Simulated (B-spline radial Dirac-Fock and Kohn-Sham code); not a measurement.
**X-ray lines that fill the L3 vacancy in Pa³⁺**

System: protactinium as Pa³⁺, configuration [Rn] 5f2.

Model: one-electron (LDA, Dirac) transition rates at Dirac-Fock energies. Program: an atomic code on a B-spline grid.

```tsv
line	multipole	energy (eV)	width (meV)	share (%)
Lℓ	E1	11358.4	152	4.48
L3-M2	E2	11719.5	1.94	0.0572
L3-M3	E2	12549.9	1.76	0.0519
Lα2	E1	13120.2	262	7.70
Lα1	E1	13287.3	2300	67.7
Lβ6	E1	15338.8	38.9	1.15
Lβ15	E1	15978.9	51.7	1.52
Lβ2	E1	16019.0	473	13.9
L3-N7	E2	16373.0	3.60	0.106
Lβ7	E1	16418.1	9.89	0.291
L3-O4	E1	16630.3	9.73	0.287
Lβ5	E1	16637.7	89.2	2.63
L3-P1	E1	16683.3	2.08	0.0612
```

The listed lines hold 99.9 % of the radiative rate. The radiative width is 3.40 eV in the length form and 3.45 eV in the velocity form; the two differ because the transition energies are not eigenvalue differences of the potential that gave the orbitals.

Values without a named source are computed, but for edge energies of neutral atoms, which are taken from tables.
